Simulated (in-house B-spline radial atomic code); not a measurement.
Ionisation energies along the 32-electron series, configuration [Ar] 3d10 4s2 4p2, as differences of self-consistent energies. NIST's values go from ground level to ground level; the uncertainty of those that are theory runs from under 0.1 % in few-electron ions to several per cent in heavy many-electron ones. Computed with an all-electron radial atomic-structure program (B-spline basis): non-relativistic Hartree-Fock, average of the configuration, point nuclei.

For ions that NIST doesn't list, the configuration is carried over from the isoelectronic series.

This level leaves out relativity, spin-orbit splitting included, which matters for heavy ions.

```json
{"ion": "No70+", "configuration after": "[Ar] 3d10 4s2 4p1", "ionisation energy (eV)": "5057.9", "IE/(q+1)² (eV)": "1.0033", "-ε less Coulomb ΔSCF (eV)": "0.37991", "tabulated value (eV)": "5750", "computed minus tabulated (eV)": "-692"}
{"ion": "Lr71+", "configuration after": "[Ar] 3d10 4s2 4p1", "ionisation energy (eV)": "5190.8", "IE/(q+1)² (eV)": "1.0013", "-ε less Coulomb ΔSCF (eV)": "0.38046", "tabulated value (eV)": "5920", "computed minus tabulated (eV)": "-729"}
{"ion": "Rf72+", "configuration after": "[Ar] 3d10 4s2 4p1", "ionisation energy (eV)": "?", "IE/(q+1)² (eV)": "?", "-ε less Coulomb ΔSCF (eV)": "?", "tabulated value (eV)": "?", "computed minus tabulated (eV)": "?"}
{"ion": "Db73+", "configuration after": "[Ar] 3d10 4s2 4p1", "ionisation energy (eV)": "5461.8", "IE/(q+1)² (eV)": "0.99741", "-ε less Coulomb ΔSCF (eV)": "0.38153", "tabulated value (eV)": "6280", "computed minus tabulated (eV)": "-818"}
{"ion": "Sg74+", "configuration after": "[Ar] 3d10 4s2 4p1", "ionisation energy (eV)": "5599.9", "IE/(q+1)² (eV)": "0.99553", "-ε less Coulomb ΔSCF (eV)": "0.38205", "tabulated value (eV)": "6460", "computed minus tabulated (eV)": "-860"}
{"ion": "Bh75+", "configuration after": "[Ar] 3d10 4s2 4p1", "ionisation energy (eV)": "5739.6", "IE/(q+1)² (eV)": "0.9937", "-ε less Coulomb ΔSCF (eV)": "0.38256", "tabulated value (eV)": "6650", "computed minus tabulated (eV)": "-910"}
{"ion": "Hs76+", "configuration after": "[Ar] 3d10 4s2 4p1", "ionisation energy (eV)": "?", "IE/(q+1)² (eV)": "?", "-ε less Coulomb ΔSCF (eV)": "?", "tabulated value (eV)": "?", "computed minus tabulated (eV)": "?"}
{"ion": "Mt77+", "configuration after": "[Ar] 3d10 4s2 4p1", "ionisation energy (eV)": "6024.2", "IE/(q+1)² (eV)": "0.99018", "-ε less Coulomb ΔSCF (eV)": "0.38356", "tabulated value (eV)": "7030", "computed minus tabulated (eV)": "-1006"}
{"ion": "Ds78+", "configuration after": "[Ar] 3d10 4s2 4p1", "ionisation energy (eV)": "6169.1", "IE/(q+1)² (eV)": "0.98848", "-ε less Coulomb ΔSCF (eV)": "0.38404", "tabulated value (eV)": "7230", "computed minus tabulated (eV)": "-1061"}
{"ion": "Rg79+", "configuration after": "[Ar] 3d10 4s2 4p1", "ionisation energy (eV)": "6315.6", "IE/(q+1)² (eV)": "0.98682", "-ε less Coulomb ΔSCF (eV)": "0.38452", "tabulated value (eV)": "-", "computed minus tabulated (eV)": "-"}
{"ion": "Cn80+", "configuration after": "[Ar] 3d10 4s2 4p1", "ionisation energy (eV)": "6463.9", "IE/(q+1)² (eV)": "0.9852", "-ε less Coulomb ΔSCF (eV)": "0.38498", "tabulated value (eV)": "-", "computed minus tabulated (eV)": "-"}
{"ion": "Fl82+", "configuration after": "[Ar] 3d10 4s2 4p1", "ionisation energy (eV)": "6765.5", "IE/(q+1)² (eV)": "0.98208", "-ε less Coulomb ΔSCF (eV)": "0.38589", "tabulated value (eV)": "-", "computed minus tabulated (eV)": "-"}
{"ion": "Mc83+", "configuration after": "[Ar] 3d10 4s2 4p1", "ionisation energy (eV)": "6918.9", "IE/(q+1)² (eV)": "0.98057", "-ε less Coulomb ΔSCF (eV)": "0.38634", "tabulated value (eV)": "-", "computed minus tabulated (eV)": "-"}
{"ion": "Lv84+", "configuration after": "[Ar] 3d10 4s2 4p1", "ionisation energy (eV)": "?", "IE/(q+1)² (eV)": "?", "-ε less Coulomb ΔSCF (eV)": "?", "tabulated value (eV)": "-", "computed minus tabulated (eV)": "-"}
{"ion": "Ts85+", "configuration after": "[Ar] 3d10 4s2 4p1", "ionisation energy (eV)": "7230.8", "IE/(q+1)² (eV)": "0.97766", "-ε less Coulomb ΔSCF (eV)": "0.3872", "tabulated value (eV)": "-", "computed minus tabulated (eV)": "-"}
{"ion": "Og86+", "configuration after": "[Ar] 3d10 4s2 4p1", "ionisation energy (eV)": "7389.2", "IE/(q+1)² (eV)": "0.97625", "-ε less Coulomb ΔSCF (eV)": "0.38762", "tabulated value (eV)": "-", "computed minus tabulated (eV)": "-"}
```

**Question.** Fill in the row of Rf72+.

**Answer.** ionisation energy (eV): 5325.5; IE/(q+1)² (eV): 0.99934; -ε less Coulomb ΔSCF (eV): 0.381; tabulated value (eV): 6100; computed minus tabulated (eV): -775.

**Question.** Fill in the row of Hs76+.

**Answer.** ionisation energy (eV): 5881.1; IE/(q+1)² (eV): 0.99192; -ε less Coulomb ΔSCF (eV): 0.38306; tabulated value (eV): 6840; computed minus tabulated (eV): -959.

**Question.** Fill in the row of Lv84+.

**Answer.** ionisation energy (eV): 7074.0; IE/(q+1)² (eV): 0.9791; -ε less Coulomb ΔSCF (eV): 0.38677.

Cost: 32 timed runs behind this took 0.04 to 0.14 s of wall time each (median 0.06 s), on one thread (processor not recorded).
